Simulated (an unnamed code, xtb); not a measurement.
One start, two levels: Ge2H10Si2 (intended: SMILES [SiH3][SiH]([GeH3])[GeH3]), every atom displaced at random, sigma 0.10 A.

```xyz
14

Si    -1.9890    -0.0657     0.0619
Si    -0.0600     0.2846     0.5461
Ge     1.1753    -1.4130     1.0259
Ge     0.8690     1.3311    -1.2781
H     -2.8040    -0.6780     0.9561
H     -2.1704    -0.9798    -0.9899
H     -2.9701     0.9901    -0.4507
H     -0.2126     1.2211     1.5229
H      0.4452    -2.1993     2.2990
H      1.1491    -2.2766    -0.1291
H      2.6820    -1.0866     1.4201
H      2.5296     1.7454    -0.9341
H      0.2811     2.6404    -1.6864
H      1.0747     0.4863    -2.3636
```
Charge 0, spin multiplicity 1.

With GFN2-xTB as run in xtb the first stationary point (minimum) lies 270.9 kJ/mol below the start; the intended bonds are there; point group Cs.

Q: What does PBE0/def2-TZVP, restricted as run in the unnamed code give from the same start?

A: The same connectivity: the first stationary point (minimum) lies 269.7 kJ/mol below the start; the intended bonds are there; point group Cs.
Bonds (Å): Si1–Si2 2.339, Si1–H5 1.488, Si1–H6 1.488, Si1–H7 1.488, Si2–Ge3 2.384, Si2–Ge4 2.384, Si2–H8 1.492, Ge3–H9 1.539, Ge3–H10 1.538, Ge3–H11 1.538, Ge4–H12 1.539, Ge4–H13 1.539, Ge4–H14 1.538; angles (°): Si2–Si1–H5 110.6, Si2–Si1–H6 109.5, Si2–Si1–H7 110.7, H5–Si1–H6 108.6, H5–Si1–H7 108.7, H6–Si1–H7 108.6, Si1–Si2–Ge3 110.5, Si1–Si2–Ge4 110.6, Si1–Si2–H8 108.9, Ge3–Si2–Ge4 110.2, Ge3–Si2–H8 108.3, Ge4–Si2–H8 108.3, Si2–Ge3–H9 110.8, Si2–Ge3–H10 110.1 (the first ones only). PBE0: Another start of this set ends 23.56 kJ/mol lower at this level ([SiH3][GeH]([SiH3])[GeH3]; Cs). Bonds are judged by distance (1.2 times the sum of covalent radii, 1.32 for bridging hydrogen, 1.5 where pieces are held stiffly; atoms across a flat four-ring of two O, N, S or halogen bridges, and doubly bridged s-block atoms, are not joined).
